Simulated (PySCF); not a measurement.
Ga2(mu-AsH2)2(H)4 (As2Ga2H8), SMILES [GaH2][AsH2].[GaH2][AsH2] (of the two monomers; the molecule is their bridged dimer), neutral, multiplicity 1.

Coordinates come from a PBE-D3(BJ)/def2-SVP optimisation. The isomer is the one that the SMILES or the coordinates give; other isomers of the formula were not compared.

The numbers are results of CAM-B3LYP/def2-TZVP (PySCF), not measurements.

```
Property                                                                                                         Result
---------------------------------------------------------------------------------------------  ------------------------
total energy                                                                                        -8326.75369 hartree
point group                                                                                                          C2
highest occupied level                                                                                         -8.26 eV
lowest empty level                                                                                             -0.29 eV
orbital gap                                                                                                     7.97 eV
dipole moment                                                                                                    0.49 D
quadrupole, principal values (traceless, Buckingham form, about the centre of nuclear charge)     -6.41, 1.49, 4.92 D·Å
mean static polarisability                                                                       135.3 bohr³ (20.04 Å³)
polarisability, principal values                                                               95.7, 116.7, 193.4 bohr³
```
